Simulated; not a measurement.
Ideal-gas functions of CH5B2F (`BB(C)F`) at 600 K and 1 bar, from a frequency run at PBE0-D4/def2-TZVP.

Molar mass 57.67 g/mol, point group C1 (symmetry number 1), electronic degeneracy 1, moments of inertia 56.922, 68.241, 117.895 u Å². Harmonic wavenumbers (cm⁻¹, unscaled): 39, 183, 277, 330, 365, 587, 668, 844, 893, 932, 1093, 1187, 1292, 1327, 1442, 1452, 2574, 2642, 3032, 3100, 3135.

Use S(trans) = R[1.5 ln M + 2.5 ln T − 1.1517]; rotational temperatures θ = 24.2544 K / I; S(rot) = R[ln(√π/σ · √(T³/θAθBθC)) + 1.5]; for each mode x = 1.438777 ν̃/T, S = R[x/(eˣ − 1) − ln(1 − e⁻ˣ)] and H = RT x/(eˣ − 1); 1 cm⁻¹ = 0.0119627 kJ/mol; R = 8.31446 J/(mol·K).

Q: By hand: the entropy, in J/(mol·K).

A: Translation 174.0. Rotation: θ = 0.4261, 0.3554, 0.2057 K, giving 111.4. Vibration, mode by mode: 28.02, 15.23, 11.87, 10.47, 9.68, 6.13, 5.23, 3.74, 3.41, 3.17, 2.34, 1.96, 1.60, 1.50, 1.20, 1.18, 0.12, 0.11, 0.05, 0.04, 0.04, in all 107.1. Electronic 0.0. Sum 392.5 J/(mol·K).

Q: By hand: H − E and G − E in kJ/mol, counted from the electronic energy.

A: Zero-point energy ½ × 27394 × 0.0119627 = 163.9; thermal vibration 31.8; translation, rotation and pV give 4 RT = 20.0. H − E = 215.7 kJ/mol, and G − E = 215.7 − 600 × 392.5/1000 = -19.8 kJ/mol.

Vibration gives 27 % of the entropy, 28.0 J/(mol·K) of it from the mode under 150 cm⁻¹: soft modes count most, and the harmonic formula is weakest for them. The sum counts one conformer and one mirror image; others add a mixing term.

Wall times of runs on this molecule (9 atoms): PBE0-D4/def2-TZVP relaxation, 20 s; PBE0-D4/def2-TZVP vibrational analysis, 75 s. They ran on 2 threads of AMD EPYC 7B13. The hosts were shared with other jobs. The program was a development build.
